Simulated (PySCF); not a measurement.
Ground-state electric properties of a mixed set of molecules.

All values: CAM-B3LYP/def2-SVPD (PySCF) at GFN2-xTB geometries, gas phase, one conformer each. Core orbitals are frozen in the response; Δα² is half the sum of the squared differences of the principal polarisabilities.

**Question.** Rank by polarisability anisotropy Δα, lowest first.
A. `[F:1][CH2:2][C:3]1([CH2:4][F:5])[C@@H:6]2[CH2:7][C@H:8]12` with F1–C2–C3–C4 173°, C2–C3–C4–F5 53°
B. `[H]/[N:1]=[CH:2]\[C:3]([CH:4]=[O:5])=[CH:6]/[SiH2:7][SiH3:8]` with N1–C2–C3–C4 1°, C2–C3–C4–O5 -3°, C3–C6–Si7–Si8 63°
C. `[F:1][CH2:2]/[CH:3]=[C:4]1\[CH:5]=[CH:6][CH2:7][O:8]1` with F1–C2–C3–C4 0°
D. `[CH3:1][S@:2](=[O:3])/[C:4]([F:5])=[CH:6]\[Cl:7]` with C1–S2–C4–F5 59°
E. `[CH2:1]=[CH:2][C:3](=[CH2:4])[Si@@H:5]([NH2:6])[PH2:7]` with C1–C2–C3–C4 -174°, C2–C3–Si5–N6 64°, C3–Si5–N6–H 165° and -51°, C3–Si5–P7–H -80° and -172°
F. `[CH3:1][C:2](=[O:3])[C:4]#[C:5][Si@H:6]([NH2:7])[SiH3:8]` with C5–Si6–N7–H 61° and -78°

**Answer.** A (1.87 Å³), D (4.54 Å³), E (7.12 Å³), F (8.17 Å³), B (8.47 Å³), C (8.90 Å³).

**Question.** Rank by mean static polarisability, lowest first.
A. `FCC1(CF)[C@@H]2C[C@@H]21`
B. `CO[SiH2][C@@H]1C[Si@H]1C#N`
C. `C[S@](=O)/C(F)=C\Cl`
D. `C(/[SiH2][SiH3])=C(/C=N\[H])C=O`
E. `C=CC(=C)[Si@@H](N)P`
F. `FC/C=C1\C=CCO1`

**Answer.** A (9.88 Å³), C (11.36 Å³), F (11.65 Å³), B (15.74 Å³), E (16.30 Å³), D (17.53 Å³).

**Question.** Rank by dipole moment, highest first.
A. `[F:1][CH2:2]/[CH:3]=[C:4]1\[CH:5]=[CH:6][CH2:7][O:8]1` with F1–C2–C3–C4 0°
B. `[CH3:1][C:2](=[O:3])[C:4]#[C:5][Si@H:6]([NH2:7])[SiH3:8]` with C5–Si6–N7–H 61° and -78°
C. `[CH3:1][S@:2](=[O:3])/[C:4]([F:5])=[CH:6]\[Cl:7]` with C1–S2–C4–F5 59°
D. `[F:1][CH2:2][C:3]1([CH2:4][F:5])[C@@H:6]2[CH2:7][C@H:8]12` with F1–C2–C3–C4 173°, C2–C3–C4–F5 53°
E. `[CH:1]#[C:2][Si@@H:3]([F:4])[NH:5][SiH2:6][CH2:7][F:8]` with C2–Si3–N5–Si6 24°, Si3–N5–Si6–C7 157°, N5–Si6–C7–F8 52°
F. `[H]/[N:1]=[CH:2]\[C:3]([CH:4]=[O:5])=[CH:6]/[SiH2:7][SiH3:8]` with N1–C2–C3–C4 1°, C2–C3–C4–O5 -3°, C3–C6–Si7–Si8 63°

**Answer.** F (4.50 D), C (3.73 D), E (2.95 D), B (2.41 D), D (1.69 D), A (1.11 D).

All values together:

| SMILES | formula | μ (D) | HOMO (eV) | LUMO (eV) | α (Å³) | Δα (Å³) | electrons | α per electron (Å³) |
| --- | --- | --- | --- | --- | --- | --- | --- | --- |
| CO[SiH2][C@@H]1C[Si@H]1C#N | C4H9NOSi2 | 4.71 | -8.59 | 0.08 | 15.74 | 6.67 | 76 | 0.207 |
| P[SiH2]/N=C/C1CC1 | C4H10NPSi | 2.32 | -8.33 | 0.40 | 16.58 | 8.03 | 70 | 0.237 |
| FCC1(CF)[C@@H]2C[C@@H]21 | C6H8F2 | 1.69 | -8.82 | 1.41 | 9.88 | 1.87 | 62 | 0.159 |
| [H]/N=C\C(C=O)=C/[SiH2][SiH3] | C4H9NOSi2 | 4.50 | -8.66 | -1.67 | 17.53 | 8.47 | 76 | 0.231 |
| C[S@](=O)/C(F)=C\Cl | C3H4ClFOS | 3.73 | -8.67 | -0.07 | 11.36 | 4.54 | 72 | 0.158 |
| CC(=O)C#C[Si@H](N)[SiH3] | C4H9NOSi2 | 2.41 | -9.17 | -0.84 | 17.30 | 8.17 | 76 | 0.228 |
| FC/C=C1\C=CCO1 | C6H7FO | 1.11 | -7.26 | 0.40 | 11.65 | 8.90 | 60 | 0.194 |
| C=CC(=C)[Si@@H](N)P | C4H10NPSi | 1.67 | -8.24 | 0.06 | 16.30 | 7.12 | 70 | 0.233 |
| C#C[Si@@H](F)N[SiH2]CF | C3H7F2NSi2 | 2.95 | -9.27 | 0.36 | 13.22 | 4.26 | 78 | 0.169 |

Conformers: `[CH3:1][O:2][SiH2:3][C@@H:4]1[CH2:5][Si@H:6]1[C:7]#[N:8]` with C1–O2–Si3–C4 -177°, O2–Si3–C4–C5 54°; `[PH2:1][SiH2:2]/[N:3]=[CH:4]/[CH:5]1[CH2:6][CH2:7]1` with H–P1–Si2–N3 66° and 159°, P1–Si2–N3–C4 108°, N3–C4–C5–C6 -146°; `[F:1][CH2:2][C:3]1([CH2:4][F:5])[C@@H:6]2[CH2:7][C@H:8]12` with F1–C2–C3–C4 173°, C2–C3–C4–F5 53°; `[H]/[N:1]=[CH:2]\[C:3]([CH:4]=[O:5])=[CH:6]/[SiH2:7][SiH3:8]` with N1–C2–C3–C4 1°, C2–C3–C4–O5 -3°, C3–C6–Si7–Si8 63°; `[CH3:1][S@:2](=[O:3])/[C:4]([F:5])=[CH:6]\[Cl:7]` with C1–S2–C4–F5 59°; `[CH3:1][C:2](=[O:3])[C:4]#[C:5][Si@H:6]([NH2:7])[SiH3:8]` with C5–Si6–N7–H 61° and -78°; `[F:1][CH2:2]/[CH:3]=[C:4]1\[CH:5]=[CH:6][CH2:7][O:8]1` with F1–C2–C3–C4 0°; `[CH2:1]=[CH:2][C:3](=[CH2:4])[Si@@H:5]([NH2:6])[PH2:7]` with C1–C2–C3–C4 -174°, C2–C3–Si5–N6 64°, C3–Si5–N6–H 165° and -51°, C3–Si5–P7–H -80° and -172°; `[CH:1]#[C:2][Si@@H:3]([F:4])[NH:5][SiH2:6][CH2:7][F:8]` with C2–Si3–N5–Si6 24°, Si3–N5–Si6–C7 157°, N5–Si6–C7–F8 52°.

**Question.** How closely does the mean polarisability follow the number of electrons in this set?

**Answer.** The correlation coefficient is 0.62; α per electron runs from 0.158 to 0.237 Å³.

Run times: 9 timed runs behind this (TDDFT CAM-B3LYP/def2-SVPD; inputs of 11 to 17 atoms) took 25 s to 2.4 min of wall time each (median 1.7 min), on one thread of Arm Neoverse N1 or Arm Neoverse V1 (where recorded). Some hosts were shared with other jobs, which can slow a run.
